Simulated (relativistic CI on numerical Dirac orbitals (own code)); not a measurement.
## Calculated levels, Rg46+

Calculated at this level of theory: Dirac-Coulomb-Breit CI, orbitals from a KLI potential per configuration, QED by a radiative potential, unscaled Slater integrals (own radial code, finite nucleus).

CI space (outside the closed core [Kr] 4d10): 4f14 5s2 5p3, 4f14 5s2 5p2 5d, 4f14 5s 5p4, 4f14 5s2 5p 5d2, 4f14 5p5, 4f14 5s2 5p2 5f, 4f14 5s 5p3 5d, 4f14 5s2 5p2 5g, 4f14 5s2 5p 5f2, 4f14 5s 5p3 5f, 4f14 5p3 5d2, 4f12 5s2 5p5, 4f14 5s2 5p 5d 5f, 4f14 5s 5p3 5g, 4f14 5s2 5p2 6s, 4f13 5s2 5p4. Levels of other configurations are missing.

The lowest level is 4f14 5s2 5p3 2P°_3/2, with 49 % of that term; Hund's rules for 4f14 5s2 5p3 give 4S° with J = 3/2, of which the calculation keeps J, while another term leads.

```
No.    Configuration  Term    J   E (eV)   %  Next component (%)  Landé g  Lifetime (s)
  1     4f14 5s2 5p3   2P°  3/2    0.000  49              27 2D°    1.338              
  2  4f14 5s2 5p2 5d    2D  3/2  166.959  43               33 4F    0.789      1.66e-11
  3  4f14 5s2 5p2 5d    2D  5/2  216.106  35               19 4D    1.199      1.16e-12
  4     4f14 5s2 5p3   4S°  3/2  246.049  55              44 2D°    1.462      7.43e-09
  5     4f14 5s2 5p3   2D°  5/2  250.478  99                        1.194      1.21e-08
  6     4f14 5s2 5p3   2P°  1/2  256.810  99                        0.658      9.40e-09
  7      4f14 5s 5p4    4P  5/2  358.160  67               30 2D    1.467      1.17e-12
  8      4f14 5s 5p4    2S  1/2  372.562  63               24 4P    2.031      5.01e-13
  9      4f14 5s 5p4    2P  3/2  373.723  48               33 2D    1.183      2.48e-13
 10  4f14 5s2 5p2 5d    4F  5/2  412.473  47               45 2F    0.962      2.47e-11
 11  4f14 5s2 5p2 5d    4D  1/2  413.183  81               15 2P    0.190      2.62e-11
 12  4f14 5s2 5p2 5d    4F  3/2  413.358  40               26 4D    0.902      2.17e-12
 13  4f14 5s2 5p2 5d    2G  7/2  417.177  54               25 2F    1.023      1.50e-10
 14  4f14 5s2 5p2 5f   2F°  5/2  418.706  41              30 4G°    0.850      7.53e-13
 15  4f14 5s2 5p2 5d    2D  5/2  429.522  38               26 2F    1.154      1.24e-13
 16  4f14 5s2 5p2 5d    2D  3/2  430.655  38               28 2P    1.188      9.70e-14
 17  4f14 5s2 5p2 5d    2P  1/2  431.737  39               34 4P    1.685      1.18e-13
 18  4f14 5s2 5p2 5f   2F°  7/2  432.895  37              17 4F°    1.140      1.09e-12
 19  4f14 5s2 5p2 5d    4D  7/2  454.117  48               36 4F    1.310      3.86e-10
 20  4f14 5s2 5p2 5d    2G  9/2  459.019  65               35 4F    1.184      3.83e-08
 21  4f14 5s2 5p2 5d    2P  3/2  461.177  47               24 4P    1.335      1.55e-12
 22  4f14 5s2 5p2 5d    2F  5/2  462.548  37               32 2D    1.118      1.58e-12
 23  4f14 5s2 5p2 5d    4P  5/2  472.331  39               38 2D    1.291      4.82e-13
 24  4f14 5s2 5p2 5d    2F  7/2  473.038  66               17 4F    1.135      6.19e-13
 25  4f14 5s2 5p2 5d    2D  3/2  474.692  61               22 2P    0.937      9.31e-13
 26  4f14 5s2 5p2 5d    2P  1/2  476.344  56               37 2S    1.225      7.37e-13
 27     4f14 5s2 5p3   2P°  3/2  503.601  50              28 2D°    1.320      1.02e-09
 28   4f14 5s 5p3 5d   4D°  5/2  522.007  29              20 4F°    1.251      9.58e-12
 29   4f14 5s 5p3 5d   4P°  1/2  522.721  48              26 6D°    2.342      1.20e-11
 30   4f14 5s 5p3 5d   4D°  3/2  522.767  29              21 6D°    1.261      3.90e-12
 31   4f14 5s 5p3 5d   2F°  7/2  526.793  23              23 4F°    1.237      8.45e-12
 32  4f14 5s2 5p2 6s    4P  1/2  534.425  46               32 2S    2.005      1.15e-13
 33   4f14 5s 5p3 5d   2D°  3/2  535.246  33              19 4D°    1.009      4.34e-13
 34   4f14 5s 5p3 5d   2F°  5/2  539.903  36              21 4G°    0.935      2.16e-13
 35   4f14 5s 5p3 5d   4D°  1/2  540.208  46              40 2P°    0.532      2.89e-13
 36   4f14 5s 5p3 5d   4F°  9/2  562.907  51              26 6D°    1.340      1.84e-11
 37   4f14 5s 5p3 5d   4D°  5/2  571.871  29              27 2D°    1.376      7.91e-13
 38   4f14 5s 5p3 5d   2F°  7/2  576.220  35              27 4D°    1.229      8.17e-13
 39   4f14 5s 5p3 5d   2D°  3/2  576.999  37              25 2P°    1.122      9.35e-13
 40  4f14 5s2 5p 5d2   4G°  5/2  582.078  50              36 2F°    0.757      3.34e-13
 41   4f14 5s 5p3 5d   4D°  7/2  582.460  37              27 2F°    1.239      2.80e-13
 42   4f14 5s 5p3 5d   2P°  1/2  586.862  49              35 4D°    0.698      8.59e-13
 43   4f14 5s 5p3 5d   2P°  3/2  589.832  31              20 4P°    1.334      2.81e-13
 44   4f14 5s 5p3 5d   2D°  5/2  591.905  35              26 2F°    1.102      2.44e-13
 45  4f14 5s2 5p 5d2   2P°  1/2  596.971  46              37 4D°    0.646      1.45e-13
```

Energies count from the lowest computed level; ° marks odd parity; lifetimes are radiative, by E1, M1, E2, M2 decay to levels of this space only.

The mean weight of the leading LS term, summed over parents, in these 45 levels is 47 %, and that of the leading jj configuration (from the same eigenvectors) 98 %, so jj coupling describes them better and the LS labels are nominal.

At this charge energies of transitions that change n are usually good to better than 1 %, and those within a shell (Δn = 0) to a few per cent.

LS names give the leading component of a level, which can be under half, so a name can repeat, a term be missing and a line seem to break the LS rules.

The calculation behind this took 1.8 s (wall time) on one thread (processor not recorded).
